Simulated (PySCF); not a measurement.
**Gd(OCH3)3: from a saddle point downhill**

PySCF 2.14.0, RKS B3LYP, Gd lcecp-1-SVP with ECP53, O def2-SVP, C def2-SVP, H def2-SVP; non-relativistic Hamiltonian with scalar-relativistic core potentials where named; density fitting; no spin-orbit coupling. Relaxed within the symmetry of its start, the geometry (C3h) is

```xyz
16

Gd    0.0000    0.0000    0.0000
O     2.0924    0.0033    0.0000
C     3.4802   -0.0012    0.0000
H     3.8952    0.5147   -0.8898
H     3.8952    0.5147    0.8898
H     3.8948   -1.0301    0.0000
O    -1.0490    1.8104    0.0000
C    -1.7390    3.0146    0.0000
H    -2.3934    3.1160   -0.8898
H    -2.3934    3.1160    0.8898
H    -1.0553    3.8881    0.0000
O    -1.0433   -1.8137    0.0000
C    -1.7412   -3.0133    0.0000
H    -1.5018   -3.6307   -0.8898
H    -1.5018   -3.6307    0.8898
H    -2.8395   -2.8580    0.0000
```

and its lowest harmonic modes are -54, -54, -54, -8, 47, 47 cm⁻¹ (negative: unstable). It was moved along the lowest mode and relaxed again, within the group C3 that the move left.

Q: Where does it end, and how much lower?

A: In C3, 0.000 eV lower, after 3 steps:
```xyz
16

Gd    0.0000    0.0000    0.0134
O     2.0924    0.0043    0.0019
C     3.4802   -0.0007   -0.0107
H     3.8905    0.7032   -0.7633
H     3.9025    0.2996    0.9700
H     3.8921   -1.0036   -0.2452
O    -1.0499    1.8099    0.0019
C    -1.7395    3.0143   -0.0107
H    -2.5543    3.0177   -0.7633
H    -2.2107    3.2299    0.9700
H    -1.0769    3.8725   -0.2452
O    -1.0425   -1.8141    0.0019
C    -1.7407   -3.0136   -0.0107
H    -1.3362   -3.7209   -0.7633
H    -1.6918   -3.5294    0.9700
H    -2.8152   -2.8689   -0.2452
```

Q: How do the contacts change?

A: 
| contact | saddle (Å) | end (Å) |
| --- | --- | --- |
| Gd1–O2 (OCH3) | 2.092 | 2.092 |
| Gd1–O7 (OCH3) | 2.092 | 2.092 |
| Gd1–O12 (OCH3) | 2.092 | 2.092 |


Q: Is the end a minimum?

A: Probably not: 3 of the modes stay unstable (below −25 cm⁻¹), though so soft as to be near the noise; lowest modes -34, -34, -34, -8, 48, 48 cm⁻¹.

An lcecp potential fixes the number of 4f electrons, so in runs with it no electron can move into or out of that shell.

State: singlet in the valence, with the 4f electrons in the core potential.

Run times: 4 timed runs behind this (inputs of 16 atoms) needed 28 s to 3.6 min of wall time each, on 4 threads of Arm Neoverse V2. The hosts were shared, so the times are rough.
